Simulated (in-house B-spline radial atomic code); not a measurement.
Ionising At V (At4+) with different functionals

Computed with an all-electron radial atomic-structure program (B-spline basis): scalar-relativistic (spin-free X2C) Hamiltonian, Fermi nucleus of rms radius 5.53912 fm, spin-polarised at highest spin, spherical fractional occupations for the functionals, and exact exchange of hybrids averaged over the configuration. The ionisation energy is the difference of two self-consistent energies, [Xe] 4f14 5d10 6s2 6p1 → [Xe] 4f14 5d10 6s2, without Breit or QED terms; ε is the level of the shell that loses the electron (its least bound occupied spin orbital). There is no spin-orbit coupling in this Hamiltonian.

| method | rung | ΔSCF (eV) | -ε(6p) (eV) |
| --- | --- | --- | --- |
| PBE0 | global hybrid | 47.46 | 43.91 |
| B3LYP | global hybrid | 47.70 | 43.77 |
| TPSSh | global hybrid | 47.24 | 43.02 |
| M06-2X | global hybrid | ? | ? |
| BHandHLYP | global hybrid | 47.54 | 45.12 |
| r2SCAN0 | global hybrid | ? | ? |
| B97-1 | global hybrid | 47.29 | 43.48 |
| HSE06 | range-separated hybrid | 47.49 | 43.50 |
| wB97X | range-separated hybrid | 47.30 | 46.19 |
| CAM-B3LYP | range-separated hybrid | 47.78 | 45.50 |
| LC-wPBE | range-separated hybrid | 47.59 | 46.88 |

Q: What does M06-2X give?

A: ΔSCF 47.40 eV, and -ε(6p) = 45.30 eV.

Q: What does r2SCAN0 give?

A: ΔSCF 47.36 eV, and -ε(6p) = 44.02 eV.

Q: Among the functionals, which spreads more, the ΔSCF values or the orbital energies?

A: The orbital energies: ΔSCF values span about 0.54 eV and the orbital energies 3.87 eV; here energy differences depend much less on the functional than eigenvalues do.

Q: How do they compare with the NIST value?

A: NIST lists 50.390 eV (semi-empirical, ground level to ground level). Errors run from -3.15 to -2.61 eV. The correlated functionals all miss on the same side by more than they spread, so the cause is common to them (spin-orbit coupling, Breit-QED terms, multiplet and fine-structure energies, or a listed next ion that isn't the cheapest removal here) and closeness doesn't rank the functionals.

Run times: 11 timed runs behind this took 0.42 to 2.6 s of wall time each (median 0.54 s), on one thread (processor not recorded).
